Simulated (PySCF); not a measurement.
CH$_{5}$NTe, singlet, geometry from GFN2-xTB; CASSCF(8,9)/STO-3G (PySCF; all electrons, no relativity).

A correct input:

The PySCF input:
```python
from pyscf import gto, scf, mcscf
import numpy

mol = gto.M(
    atom='''
Te    0.095049   -0.062731    0.367039
C     0.180361    1.647870   -0.964980
H    -0.813044    1.906612   -1.310615
H     0.818035    1.433381   -1.813880
H     0.592972    2.477015   -0.407373
N    -0.702389   -1.402912   -0.957249
H    -0.103160   -1.528468   -1.763124
H    -1.602776   -1.093379   -1.300421
''',
    basis='sto-3g',
    charge=0,
    spin=0,
    verbose=3,
)

mf = scf.RHF(mol)
mf.kernel()
mc = mcscf.CASSCF(mf, 9, 8)
mc.fix_spin_(ss=0.0)
mc.kernel()
occ = numpy.linalg.eigvalsh(mc.fcisolver.make_rdm1(mc.ci, mc.ncas, mc.nelecas))[::-1]
ss = mc.fcisolver.spin_square(mc.ci, mc.ncas, mc.nelecas)[0]
print('natural occupations', occ.round(4), ' <S^2>', round(ss, 4))
```

It converges to -6641.24840 Eh.

Edit:
```diff
 mf.kernel()
-mc = mcscf.CASSCF(mf, 9, 8)
+mc = mcscf.CASSCF(mf, 43, 8)
 mc.fix_spin_(ss=0.0)
```

### Question
Predict the outcome of the edited job.

### Answer
The active space reaches past the basis. The run stops with an error: `AssertionError`.

Edit:
```diff
 mf.kernel()
-mc = mcscf.CASSCF(mf, 9, 8)
+mc = mcscf.CASSCF(mf, 9, 9)
 mc.fix_spin_(ss=0.0)
```

### Question
Predict the outcome of the edited job.

### Answer
The active electrons leave an odd number for the core. The run stops with an error: `AssertionError`.
